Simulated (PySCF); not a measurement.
## At⁺: ionisation energy

At⁺ [Xe] 4f14 5d10 6s2 6p4 [6p1/2^2 6p3/2^2, M_J = 2] → At²⁺ [Xe] 4f14 5d10 6s2 6p3 [6p1/2^2 6p3/2^1, M_J = 3/2], as a difference of total energies. Computed with PySCF 2.14 in x2c-TZVPPall-2c with one added diffuse shell each of s, p, d, f type (12s12p10d4f, 126 functions), with the two-component X2C-1e Hamiltonian. Correlated levels: [Xe] 4f14 frozen; the 42 highest virtual spinors dropped. "Screened" scales the spin-orbit matrix elements by Boettger's factors to mimic the two-electron term; Breit and QED terms are absent.

| method | ionisation energy (eV) |
| --- | --- |
| GHF (screened spin-orbit) | 16.887 |
| GMP2 (screened spin-orbit) | 17.589 |
| GCCSD (screened spin-orbit) | 17.530 |
| GCCSD(T) (screened spin-orbit) | 17.546 |

**Question.** How much does correlation contribute at GCCSD(T) (screened spin-orbit)?

**Answer.** 17.546 − (16.887) = 0.659 eV, measured against GHF (screened spin-orbit).

Errors of the correlated levels include the incompleteness of this basis and the frozen core.

The labels give the starting determinants; with spin-orbit coupling the two ends relaxed to ⟨J²⟩ = 6.03, ⟨L²⟩ = 3.07, ⟨S²⟩ = 1.85 and ⟨J²⟩ = 3.77, ⟨L²⟩ = 1.43, ⟨S²⟩ = 2.64.

For comparison: 17.88 ± 0.02 eV (semi-empirical (NIST evaluation); NIST Atomic Spectra Database, ionization energies).
